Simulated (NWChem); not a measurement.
```tsv
	SMILES	formula	geometry optimised at
A	CO[BH][GeH3]	CH7BGeO	PBE0/def2-SVP
B	[WH4]([F])[F]	WH4F2	PBE0/def2-SVP
C	[Br][Ge][OH]	GeHOBr, singlet	PBE0/def2-SVP
D	[Pb]([NH2])[F]	PbNH2F, singlet	PBE0/def2-SVP
```

Task: Rank by vertical ionisation energy (ΔSCF), lowest first, as NWChem gives it at Hartree-Fock/def2-SVP; def2 core potentials past Kr. Flexible species stand in one conformer each, which need not be the lowest.

Result: D (7.54 eV), C (9.14 eV), A (9.37 eV), B (10.53 eV)
